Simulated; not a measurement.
# Nudged elastic band run: Cl3HOSi

Input file:

```yaml
crystal:
  periodic: [false, false, false]
  atoms:
    - { symbol: Si, position_ang: [-0.100935, 0.245059, 0.151474] }
    - { symbol: Cl, position_ang: [-1.776854, 0.454906, -1.010826] }
    - { symbol: O, position_ang: [0.511678, -1.267568, 0.035312] }
    - { symbol: H, position_ang: [0.679238, -1.625027, -0.846167] }
    - { symbol: Cl, position_ang: [1.257285, 1.660292, -0.440244] }
    - { symbol: Cl, position_ang: [-0.570312, 0.532538, 2.110451] }
basis:
  gaussian: { orbitals: def2-SVP }
hamiltonian:
  xc: r2scan
  dispersion: d4
neb:
  order_check: false
  images: 7
  f_tol: 0.05
  max_iterations: 60
  final_atoms:
    - { symbol: Si, position_ang: [-0.02444163, 0.30106604, 0.04845297] }
    - { symbol: Cl, position_ang: [-1.74701576, 0.47305465, -1.05051464] }
    - { symbol: O, position_ang: [0.78867191, -1.06333992, -0.34510918] }
    - { symbol: H, position_ang: [0.30219545, -1.89756568, -0.33203206] }
    - { symbol: Cl, position_ang: [1.22040134, 1.85954804, -0.35230829] }
    - { symbol: Cl, position_ang: [-0.53971131, 0.32743687, 2.03151121] }
  initial_path:
    images:
      - { positions_ang: [[-0.100935, 0.245059, 0.151474], [-1.776854, 0.454906, -1.010826], [0.511678, -1.267568, 0.035312], [0.679238, -1.625027, -0.846167], [1.257285, 1.660292, -0.440244], [-0.570312, 0.532538, 2.110451]] }
      - { positions_ang: [[-0.00370433, 0.25103321, 0.20910367], [-1.70727305, 0.29865766, -1.08211954], [0.5595652, -1.24576889, 0.01348444], [0.44958468, -1.55038425, -0.85856933], [1.26780071, 1.70385464, -0.40128905], [-0.56587321, 0.54280762, 2.11938981]] }
      - { positions_ang: [[0.09352634, 0.25700742, 0.26673335], [-1.6376921, 0.14240932, -1.15341307], [0.6074524, -1.22396977, -0.00834312], [0.21993137, -1.4757415, -0.87097167], [1.27831642, 1.74741729, -0.3623341], [-0.56143443, 0.55307725, 2.12832861]] }
      - { positions_ang: [[0.19075701, 0.26298163, 0.32436302], [-1.56811115, -0.01383902, -1.22470661], [0.6553396, -1.20217066, -0.03017068], [-0.00972195, -1.40109875, -0.883374], [1.28883212, 1.79097993, -0.32337915], [-0.55699564, 0.56334687, 2.13726742]] }
      - { positions_ang: [[0.28798768, 0.26895584, 0.38199269], [-1.4985302, -0.17008736, -1.29600014], [0.70322681, -1.18037155, -0.05199824], [-0.23937527, -1.32645601, -0.89577634], [1.29934783, 1.83454258, -0.28442419], [-0.55255685, 0.5736165, 2.14620622]] }
      - { positions_ang: [[0.20988035, 0.27698339, 0.29860776], [-1.56065159, -0.00930185, -1.23462877], [0.72458808, -1.15111364, -0.12527598], [-0.10398259, -1.46923342, -0.75484027], [1.27961121, 1.84079394, -0.30139522], [-0.54934547, 0.51207159, 2.11753247]] }
      - { positions_ang: [[0.13177302, 0.28501094, 0.21522283], [-1.62277298, 0.15148365, -1.17325739], [0.74594936, -1.12185573, -0.19855371], [0.03141009, -1.61201084, -0.6139042], [1.25987459, 1.84704531, -0.31836624], [-0.54613408, 0.45052668, 2.08885872]] }
      - { positions_ang: [[0.0536657, 0.29303849, 0.1318379], [-1.68489437, 0.31226915, -1.11188601], [0.76731063, -1.09259783, -0.27183145], [0.16680277, -1.75478826, -0.47296813], [1.24013796, 1.85329667, -0.33533727], [-0.54292269, 0.38898177, 2.06018496]] }
      - { positions_ang: [[-0.02444163, 0.30106604, 0.04845297], [-1.74701576, 0.47305465, -1.05051464], [0.78867191, -1.06333992, -0.34510918], [0.30219545, -1.89756568, -0.33203206], [1.22040134, 1.85954804, -0.35230829], [-0.53971131, 0.32743687, 2.03151121]] }
```

Launched with:

```bash
$ dft run input.yaml --threads 2 --pin off --max-ram 3072MiB --backend cpu --events-out ev --progress --plain --runs-dir out
```

Output, in part (warnings, iteration lines, the closing report on the highest movable image, with atoms numbered from 0):

```
NEB end point (image 0): max|allowed force component| = 1.618e-2 eV/Å (the criterion of neb.relax_end_points is 1.000e-2)
NEB end point (image 8): max|allowed force component| = 9.392e-3 eV/Å (the criterion of neb.relax_end_points is 1.000e-2)
NEB iter   1: max|band force component| = 3.183e0 eV/Å  barrier→ = 2.2283 eV  barrier← = 2.2284 eV  Δτ_max = 0.1990 Å  (239 SCF iters)
NEB iter   2: max|band force component| = 2.431e0 eV/Å  barrier→ = 1.6075 eV  barrier← = 1.6076 eV  Δτ_max = 0.2000 Å  (224 SCF iters)
NEB iter   3: max|band force component| = 4.778e0 eV/Å  barrier→ = 1.1558 eV  barrier← = 1.1558 eV  Δτ_max = 0.0996 Å  (211 SCF iters)
NEB iter   4: max|band force component| = 2.312e0 eV/Å  barrier→ = 0.8010 eV  barrier← = 0.8011 eV  Δτ_max = 0.1982 Å  (214 SCF iters)
NEB iter   5: max|band force component| = 1.501e0 eV/Å  barrier→ = 0.3685 eV  barrier← = 0.3685 eV  Δτ_max = 0.1963 Å  (208 SCF iters)
NEB iter   6: max|band force component| = 7.550e-1 eV/Å  barrier→ = 0.1319 eV  barrier← = 0.1320 eV  Δτ_max = 0.1982 Å  (211 SCF iters)
NEB iter   7: max|band force component| = 1.303e0 eV/Å  barrier→ = 0.0547 eV  barrier← = 0.0547 eV  Δτ_max = 0.0833 Å  (214 SCF iters)
NEB iter   8: max|band force component| = 3.989e-1 eV/Å  barrier→ = 0.0200 eV  barrier← = 0.0200 eV  CI = image 4  Δτ_max = 0.0648 Å  (199 SCF iters)
NEB iter   9: max|band force component| = 1.674e-1 eV/Å  barrier→ = 0.0164 eV  barrier← = 0.0164 eV  CI = image 4  Δτ_max = 0.0178 Å  (202 SCF iters)
NEB iter  10: max|band force component| = 4.993e-2 eV/Å  barrier→ = 0.0149 eV  barrier← = 0.0150 eV  CI = image 4  Δτ_max = 0.0000 Å  (391 SCF iters)
Total energy: -47494.65010887 eV, -1745.3961984708 hartree
Atom 0 at    -0.026486     0.279253     0.127903 Å, force    -0.009225    -0.040142    -0.027625 eV/Å
Atom 1 at    -1.673872     0.391187    -1.093841 Å, force     0.011600     0.006752     0.016718 eV/Å
Atom 2 at     0.711985    -1.167588    -0.071057 Å, force    -0.009124    -0.013542    -0.009951 eV/Å
Atom 3 at     0.319761    -1.787320    -0.698950 Å, force     0.006626     0.020046     0.017134 eV/Å
Atom 4 at     1.270940     1.783566    -0.337345 Å, force     0.009100     0.022509    -0.004503 eV/Å
Atom 5 at    -0.602228     0.501103     2.073291 Å, force    -0.008978     0.004377     0.008227 eV/Å
Dipole moment:    -0.074708    -0.303184    -0.216642 e Å
```

The run converged. A vibrational analysis at the climbing image gives one clearly imaginary mode, 138i cm⁻¹: a first-order saddle point.

Final band:

| image | path coordinate (Å) | energy (eV) |
| --- | --- | --- |
| 0 | 0.00 | 0.000 |
| 1 | 0.14 | 0.003 |
| 2 | 0.28 | 0.008 |
| 3 | 0.42 | 0.013 |
| 4 | 0.56 | 0.015 |
| 5 | 0.70 | 0.013 |
| 6 | 0.83 | 0.008 |
| 7 | 0.97 | 0.003 |
| 8 | 1.11 | 0.000 |

Run time: 2.4 min on 2 threads of Intel(R) Xeon(R) Platinum 8488C (Sapphire Rapids), on a shared host, peak memory 0.18 GiB.
